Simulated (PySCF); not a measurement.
Isomers of C5H10OSi. Level of theory: PySCF, PBE0-D3(BJ)/def2-SVP geometry optimisation, gas phase. One conformer each; no zero-point energy, no entropy. No frequencies were run at this level. Point groups hold within 0.08 Å.

Question: Order them by energy at this level, lowest first, and give relative energies in kJ/mol.
A. `[CH3:1][C:2]#[C:3][Si@@H:4]([OH:5])[CH2:6][CH3:7]` with C3–Si4–O5–H -45°, C3–Si4–C6–C7 -59°
B. `[SiH3:1][O:2][CH2:3][C@:4]12[CH2:5][C@H:6]1[CH2:7]2` with Si1–O2–C3–C4 178°, O2–C3–C4–C5 -94°
C. `[CH2:1]=[CH:2]/[CH:3]=[CH:4]\[O:5][SiH2:6][CH3:7]` with C1–C2–C3–C4 180°, C3–C4–O5–Si6 179°, C4–O5–Si6–C7 -179°
D. `[CH2:1]=[CH:2][O:3][C:4](=[CH2:5])[CH2:6][SiH3:7]` with C1–C2–O3–C4 -151°, C2–O3–C4–C5 21°, O3–C4–C6–Si7 69°
E. `[CH3:1]/[CH:2]=[CH:3]\[CH:4]=[CH:5]/[O:6][SiH3:7]` with C2–C3–C4–C5 180°, C4–C5–O6–Si7 -168°
F. `[CH3:1][O:2]/[CH:3]=[CH:4]/[C@@H:5]1[CH2:6][SiH2:7]1` with C1–O2–C3–C4 1°, C3–C4–C5–C6 -9°

Answer: A (0.0), C (16.7), E (52.6), B (150.7), D (159.8), F (205.9).

As drawn, the lowest has a C≡C bond, an O–H bond and an Si–O bond, which the highest lacks; the highest has a three-membered ring and a C=C bond outside aromatic rings, which the lowest lacks. Neighbours about 10 kJ/mol apart or less ([SiH3]OC[C@]12C[C@H]1C2 and C=COC(=C)C[SiH3]) can change places with a better method, another conformer or zero-point energy.

```tsv
SMILES	E (Eh)	E rel (kJ/mol)	dipole (D)	point group	A, B, C (MHz)
CC#C[Si@@H](O)CC	-560.54852	0.0	2.21	C1	3085, 1120, 944.8
C=C/C=C\O[SiH2]C	-560.54215	16.7	1.86	Cs	5753, 855.6, 755.0
C/C=C\C=C/O[SiH3]	-560.52847	52.6	1.10	C1	10171, 709.0, 672.1
[SiH3]OC[C@]12C[C@H]1C2	-560.49114	150.7	1.48	near Cs	7011, 955.4, 917.9
C=COC(=C)C[SiH3]	-560.48766	159.8	0.62	C1	3628, 1203, 995.9
CO/C=C/[C@@H]1C[SiH2]1	-560.47012	205.9	1.05	C1	5974, 941.9, 900.1
```

Cost: 6 timed runs behind this (PBE0-D3(BJ)/def2-SVP geometry optimisation; inputs of 17 atoms) took 78 s to 4 min of wall time each (median 1.8 min), on one thread of various Arm Neoverse processors (where recorded). Some hosts were shared with other jobs.
